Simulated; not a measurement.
Values are calculated unless marked as measured or tabulated.
Question: The copernicium ion Cn13+ is in [Hg] 5f14 6p5. Level of theory: scalar-relativistic Kohn-Sham, LDA (Slater exchange, Perdew-Wang correlation), spin-polarised, spherical densities, finite nucleus; Fermi nuclear charge, rms radius of each element as measured or else 0.836 A^(1/3) + 0.57 fm (a radial shooting solver on a logarithmic mesh with Libxc functionals). Open shells are filled with parallel spins first. One electron is removed from 5d, 6p, 5f, 6s in turn, with full relaxation. Which removal costs least, and what does each cost?

Answer: 6p 272.72 eV; 5f 300.36 eV; 6s 356.60 eV; 5d 502.26 eV. The 6p electron leaves first.

Timing: 5 timed runs behind this took 0.26 to 0.28 s of wall time each (median 0.27 s), on one thread (processor not recorded).
